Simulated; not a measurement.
`C[SiH](O)BO` + H₂O → `C[SiH](O)O` + `BO`  (formal hydrolysis of the Si–B bond)

Computed with an electronic-structure code on PBE0-D4/def2-TZVP structures; ΔE is electronic, products minus reactants. CBS: MP2 limit from def2 TZ/QZ plus the TZ coupled-cluster correction, frozen cores. This one scheme is used for every species. DFT in def2-TZVPP. B3LYP here is the variant with VWN-RPA as its local correlation; programs differ in this. One conformer a species, not always the lowest.

`C[SiH](O)BO`:

```xyz
12

C    -0.754    1.333    0.877
Si    0.225   -0.234    0.641
O    -0.633   -1.433    1.410
B     0.557   -0.704   -1.308
O     0.675    0.302   -2.206
H    -0.872    1.563    1.938
H    -1.747    1.241    0.433
H    -0.243    2.171    0.396
H     1.566   -0.073    1.296
H    -0.301   -2.327    1.325
H     0.674   -1.843   -1.700
H     0.852    0.004   -3.103
```

H₂O:

```xyz
3

O    -0.065   -0.062   -0.379
H    -0.696   -0.131    0.342
H     0.761    0.193    0.037
```

`C[SiH](O)O`:

Cartesian coordinates in Å:
```
C 0.951 -0.898 0.359
Si -0.092 0.472 -0.324
O -1.323 -0.277 -1.122
O -0.640 1.497 0.842
H 0.365 -1.545 1.018
H 1.347 -1.518 -0.448
H 1.792 -0.499 0.930
H 0.657 1.371 -1.236
H -1.938 0.281 -1.599
H -1.119 1.115 1.579
```

`BO`:

```xyz
5

B    -0.065   -0.401    0.109
O     0.574    0.630   -0.479
H     0.420   -1.486   -0.030
H    -1.073   -0.220    0.737
H     0.145    1.477   -0.337
```

Q: Is it downhill or uphill in electronic energy at CCSD(T)/CBS, and by how much? (Estimate.)

A: The calculation gave: Downhill: ΔE = -147.0 kJ/mol.

Q: What do these levels give: PBE-D4, B3LYP-D4, PBE, r2SCAN0, MP2/def2-SVP, SCS-MP2/def2-QZVPP? (An estimate is asked.)

A: the program gave: PBE-D4 -130.7, B3LYP-D4 -148.7, PBE -133.0, r2SCAN0 -152.4, MP2/def2-SVP -151.9, SCS-MP2/def2-QZVPP -156.6 kJ/mol.

Largest T1 diagnostic among the species: 0.014.

In def2-TZVPP, CCSD(T) changes the Hartree–Fock value by +21.6 kJ/mol (the triples alone add +2.4 kJ/mol) and MP2 changes it by +14.5 kJ/mol. At CCSD(T), def2-SVP lies +3.7 kJ/mol from the extrapolated value and def2-TZVPP −1.9 kJ/mol. From PBE to PBE0 (25 % exact exchange), in def2-TZVPP and without D4, ΔE moves by −6.4 kJ/mol.

Wall times of runs on species here (3 to 12 atoms): PBE0-D4/def2-TZVPP single point (4 runs), 0.2 to 3 s each on 2 to 4 threads; CCSD(T)/def2-SVP single point (4 runs), 0.15 to 5.5 s each on 2 to 4 threads; B3LYP-D4/def2-TZVPP single point (4 runs), 0.25 to 4.6 s each on 2 to 4 threads; CCSD(T)/def2-QZVPP single point (2 runs), 1.4 to 37 s each on 2 threads; MP2/def2-QZVPP single point (2 runs), 15 to 24 s each on 2 to 4 threads; PBE0-D4/def2-TZVP vibrational analysis (4 runs), 0.8 s to 2.6 min each on 2 to 4 threads. The processor was Arm Neoverse V2 (where recorded). Some hosts were shared with other jobs. The program was a development build.
